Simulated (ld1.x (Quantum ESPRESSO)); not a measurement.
# Cutoff test, Cf (Z = 98), RRKJ

californium, norm-conserving RRKJ (Kleinman–Bylander form), made with ld1.x (Quantum ESPRESSO) 7.5 (PBE, scalar-relativistic). Core [Xe] 4f14 5d10, reference 5f10 6s2 6p6 6d0 7s2 7p0. Waves: 6p (bound): rc 2.40 bohr; 6d (bound, empty): rc 3.10 bohr; 5f (bound): rc 1.52 bohr; 6s (bound): rc 1.45 bohr. Local part: the s channel. Core correction: a·sin(br)/r model core inside 1.00 bohr.

Occupied shells without a wave of their own: 7s. They enter only through the test configuration that unscreens the potential, and ld1.x also counts them in the model core charge.

The pseudo-atom Hamiltonian at the reference potential is diagonalised in spherical Bessel functions j_l(qr) that vanish at 20 bohr, with q² up to the cutoff. All-electron valence levels (Ry): 6p -1.7742, 7p -0.0640, 6d -0.0558, 5f -0.2987, 6s -4.1377, 7s -0.2919.

Q: How do the lowest levels (Ry) of each channel move with the cutoff, and are there ghosts?

A:

```
cutoff (Ry)     p #1     p #2    p #3     d #1    d #2     f #1    f #2     s #1     s #2    s #3  Σ f·Δε (mRy)
          8  -1.7363  -0.0617  0.0573  -0.0491  0.0617   0.0980  0.2105  -3.2434  -0.2120  0.0147        6154.4
         18  -1.7717  -0.0649  0.0558  -0.0558  0.0604   0.0979  0.2102  -3.9644  -0.2748  0.0043        4373.9
         40  -1.7742  -0.0652  0.0557  -0.0558  0.0604   0.0979  0.2093  -4.0917  -0.2927  0.0016        4067.6
         60  -1.7743  -0.0653  0.0557  -0.0558  0.0604  -0.0664  0.0984  -4.1308  -0.2960  0.0011        2340.2
        110  -1.7743  -0.0653  0.0557  -0.0558  0.0604  -0.2984  0.0981  -4.1370  -0.2968  0.0010           5.5
        180  -1.7743  -0.0653  0.0557  -0.0558  0.0604  -0.2988  0.0981  -4.1377  -0.2969  0.0010           0.2
        400  -1.7743  -0.0653  0.0557  -0.0558  0.0604  -0.2988  0.0981  -4.1377  -0.2969  0.0010           0.0
```

Result: no extra level below or beside the all-electron valence levels (p, d, f, s tested); 10 mRy is reached at 100 Ry and 1 mRy at 140 Ry.

ld1.x takes every shell without a wave as core, so the model core holds the 7s electrons as well and exchange and correlation see them twice. This cancels in the reference configuration, but the file is broken for other ones, and its errors say nothing about a proper core correction. Its largest configuration-test error is -913 meV.

Cost: the calculation behind this took 5.1 s of wall time on one thread (processor not recorded).
